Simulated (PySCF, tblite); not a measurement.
Isomers of C3H5ClO2S. Level: GFN2-xTB in tblite, geometry and Hessian alike; calculated harmonic values, unscaled, isolated species. The method is semi-empirical: single wavenumbers can be off by several per cent or more. One conformer each.

Electronic energies: PBE0/pcSseg-1 single points on the GFN2-xTB geometries (PySCF, gas phase).

```
           SMILES  electronic energy, lowest = 0 (kcal/mol)
 O=S(=O)(Cl)C1CC1                                       3.6
C/C=C/S(=O)(=O)Cl                                       0.0
  C=CCS(=O)(=O)Cl                                       3.6
C=C(C)S(=O)(=O)Cl                                       0.4
```

Problem. How do GFN2-xTB zero-point energies change the relative energies?

Solution. 
```
           SMILES  ZPE (kcal/mol)  of it from modes above 1550 cm⁻¹  electronic (kcal/mol)  with ZPE, lowest = 0 (kcal/mol)  lowest mode (cm⁻¹)  rings
C/C=C/S(=O)(=O)Cl            49.6                              24.3                    0.0                              0.0                  50      0
C=C(C)S(=O)(=O)Cl            49.5                              24.4                    0.4                              0.3                  52      0
  C=CCS(=O)(=O)Cl            49.6                              24.4                    3.6                              3.5                  43      0
 O=S(=O)(Cl)C1CC1            50.8                              22.2                    3.6                              4.8                  47      1
```

The zero-point energies span 1.3 kcal/mol, from `C=C(C)S(=O)(=O)Cl` to `O=S(=O)(Cl)C1CC1`. The order is unchanged.

Problem. And how do the electronic energies of GFN2-xTB itself compare?

Solution. `C/C=C/S(=O)(=O)Cl` 4.9; `C=C(C)S(=O)(=O)Cl` 1.8; `C=CCS(=O)(=O)Cl` 6.0; `O=S(=O)(Cl)C1CC1` 0.0 kcal/mol, lowest = 0. Against the energies above, taken from the same isomer `C/C=C/S(=O)(=O)Cl`, the largest difference is 8.5 kcal/mol.

Problem. What do entropy and thermal enthalpy add at 298.15 K and 1 bar (rigid rotor, harmonic oscillator, one conformer each)?

Solution. 
```csv
SMILES,point group,symmetry number,S (cal/(mol K)),H − H(0) (kcal/mol),ZPE + H − H(0) − TS (kcal/mol)
C/C=C/S(=O)(=O)Cl,C1,1,91.9,5.95,28.2
C=C(C)S(=O)(=O)Cl,C1,1,91.1,5.93,28.3
C=CCS(=O)(=O)Cl,C1,1,91.3,5.80,28.1
O=S(=O)(Cl)C1CC1,C1,1,87.3,5.34,30.1
```

Wall-clock times with 12 atoms in the input, where recorded: PBE0/pcSseg-1 NMR shielding in PySCF (4 runs), 19 to 55 s each. They ran on one thread of Arm Neoverse V1 (where recorded). The times give a sense of scale. Some hosts were shared with other jobs, which can slow a run.
